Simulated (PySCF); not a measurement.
Compound: Al(SMe2)F3, C₂H₆AlF₃S.
SMILES: `C[S](C)->[Al]([F])([F])[F]`

The closed-shell ground state was solved at several levels (PySCF, density fitting, gas phase, non-relativistic). Geometry: PBE0-D3(BJ)/def2-SVP; no solvent, vibrations or thermal averaging.

```csv
level,basis functions,total energy (Eh),HOMO (eV),LUMO (eV),gap (eV),dipole (D)
B3LYP/pcSseg-1 (pcSseg-2 on Al),182,-1020.2630,-8.63,-0.44,8.19,5.63
B3LYP/def2-SVPD,208,-1019.8166,-8.64,-0.61,8.03,5.77
PBE0/pcSseg-1 (pcSseg-2 on Al),182,-1019.5751,-8.88,-0.21,8.67,5.68
```

Q: Estimate the row for PBE/pcSseg-1 (pcSseg-2 on Al), a basis of 182 functions; the other rows only guide the guess.

A: Total energy -1019.5115 Eh, HOMO -7.51 eV, LUMO -1.19 eV, gap 6.32 eV, dipole 5.54 D.

Q: Over all these levels, which gives the widest orbital gap and which the narrowest?

A: PBE0/pcSseg-1 (pcSseg-2 on Al) (global hybrid, 25 % exact exchange) has the widest, 8.67 eV, and PBE/pcSseg-1 (pcSseg-2 on Al) (GGA) the narrowest, 6.32 eV. The two share the basis. From the narrowest to the widest the HOMO moves by -1.37 eV and the LUMO by +0.98 eV.

Q: In the pcSseg-1 (pcSseg-2 on Al) basis, how does the gap go with the fixed share of exact exchange?

A: PBE (0 %) 6.32 eV; B3LYP (20 %) 8.19 eV; PBE0 (25 %) 8.67 eV. Each rise in the share widens the gap here.

Q: How far do the dipole and the HOMO energy spread over the levels?

A: The dipole runs from 5.54 to 5.77 D (mean 5.66 D) and the HOMO from -8.88 to -7.51 eV.

Wall-clock times with 13 atoms in the input: B3LYP/pcSseg-1 Al:pcSseg-2 NMR shielding, 36 s; PBE/pcSseg-1 Al:pcSseg-2 NMR shielding, 41 s; PBE0/pcSseg-1 Al:pcSseg-2 NMR shielding, 43 s; TDDFT B3LYP/def2-SVPD, 79 s. They ran on one thread of Intel Xeon at 2.7 GHz. The times give a sense of scale, and aren't a controlled comparison. The hosts were shared with other jobs.
